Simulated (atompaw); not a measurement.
## Cutoff test, Rh, PAW (atompaw)

| Quantity | Value |
| --- | --- |
| Element | Rh (Z = 45) |
| Generator | atompaw 4.2.0.5 |
| Type | PAW |
| Functional | PBE |
| Relativity | scalar-relativistic |
| Frozen core | [Ar] 3d10 |
| Valence charge | 17 |
| Reference configuration | 4s2 4p6 4d8 5s1 5p0 |
| Partial waves | 4s (bound); 5s (bound); 4p (bound); 5p (bound, empty); 4d (bound); 4d channel at -0.1 Ry |
| Local potential | bessel scheme, radius 1.50 bohr |
| Core correction | smooth core density matched at 2.05 bohr |
| Augmentation charge | besselshape compensation charge, radius 1.85 bohr; PAW radius 2.10 bohr; waves and projectors: bloechl |

The pseudo-atom Hamiltonian at the reference potential is diagonalised in spherical Bessel functions j_l(qr) that vanish at 20 bohr, with q² up to the cutoff. All-electron valence levels (Ry): 4s -6.0633, 5s -0.3161, 4p -3.7059, 5p -0.0625, 4d -0.4366.

Question: How do the lowest levels (Ry) of each channel move with the cutoff, and are there ghosts?

Answer:

```
cutoff (Ry)     s #1     s #2     p #1     p #2    p #3     d #1    d #2    f #1  Σ f·Δε (mRy)
          8  -5.5664  -0.2605  -2.7843  -0.0271  0.0684  -0.0450  0.0665  0.1091        9711.8
         12  -5.9193  -0.2990  -3.3216  -0.0411  0.0616  -0.2633  0.0609  0.1091        3997.2
         15  -5.9953  -0.3083  -3.5295  -0.0494  0.0583  -0.3377  0.0603  0.1091        1993.7
         21  -6.0563  -0.3155  -3.6562  -0.0573  0.0555  -0.4196  0.0598  0.1091         448.3
         30  -6.0628  -0.3161  -3.7018  -0.0619  0.0541  -0.4349  0.0597  0.1091          39.4
         40  -6.0632  -0.3161  -3.7055  -0.0624  0.0539  -0.4366  0.0597  0.1091           2.7
         45  -6.0633  -0.3161  -3.7058  -0.0624  0.0539  -0.4366  0.0597  0.1091           0.8
         55  -6.0633  -0.3161  -3.7058  -0.0624  0.0539  -0.4366  0.0597  0.1091           0.1
        400  -6.0633  -0.3161  -3.7059  -0.0624  0.0539  -0.4366  0.0596  0.1091           0.0
```

Result: no extra level below or beside the all-electron valence levels (s, p, d, f tested); 10 mRy is reached at 35 Ry and 1 mRy at 45 Ry.

Cost: the atompaw run behind this needed 4.2 s (wall time) on one thread (processor not recorded).
